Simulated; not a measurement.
Gas-phase electronic energies from the program, PBE0-D4/def2-TZVP geometries. CBS: MP2 limit from def2 TZ/QZ plus the TZ coupled-cluster correction, frozen cores. DFT in def2-TZVPP. HSE06 is defined as in plane-wave codes. Elements past krypton have def2 core potentials. For Hf outer-core shells are correlated without core-valence functions, which leaves a few kJ/mol of doubt a bond. One conformer a species, not always the lowest.

Consider the ligand exchange at the Hf–N bond: `CC(C)[NH][Hf]([Cl])([Cl])[Cl]` + ethylmethylamine → `CC[N](C)[Hf]([Cl])([Cl])[Cl]` + `CC(C)N`.

(1) Is it downhill or uphill in electronic energy at CCSD(T)/CBS, and by how much? (Estimate.)

(2) What do these levels give: LDA (SPW92), PBE-D4, BHLYP-D4, CAM-B3LYP-D4, ωB97X-V, r2SCAN0, HSE06, CAM-B3LYP, LC-ωPBE, RPA@PBE/def2-TZVPP, CCSD/def2-TZVPP, SCS-MP2/def2-QZVPP? (An estimate is asked.)

Largest T1 diagnostic among the species: 0.013.

## Answers

(1) The calculation gave: Nearly level: ΔE = -1.3 kJ/mol.

(2) Computed: LDA (SPW92) -0.5, PBE-D4 -0.9, BHLYP-D4 1.7, CAM-B3LYP-D4 1.7, ωB97X-V 1.6, r2SCAN0 0.9, HSE06 1.2, CAM-B3LYP 2.8, LC-ωPBE 2.9, RPA@PBE/def2-TZVPP -3.0, CCSD/def2-TZVPP -1.1, SCS-MP2/def2-QZVPP -2.7 kJ/mol.

Leaving LDA and LC-ωPBE aside and taking each functional with its dispersion term where it has one, the values, not all of them listed here, spread over 3.7 kJ/mol, from revPBE-D4 to BHLYP-D4. In def2-TZVPP, CCSD(T) changes the Hartree–Fock value by −9.3 kJ/mol (the triples alone add −1.6 kJ/mol) and MP2 changes it by −12.2 kJ/mol.

Wall times of runs on species here (13 to 16 atoms): PBE-D4/def2-TZVPP single point (4 runs), 2.1 to 12 s each on 4 to 5 threads, plus one NVIDIA H100 GPU for 2 of the runs; PBE0-D4/def2-TZVP vibrational analysis (4 runs), 1.7 to 4.1 min each on 4 to 5 threads, plus one NVIDIA H100 GPU for 2 of the runs. They ran on AMD EPYC 7R13 or Arm Neoverse V2 (where recorded). Some hosts and some GPUs were shared with other jobs. The program was a development build.
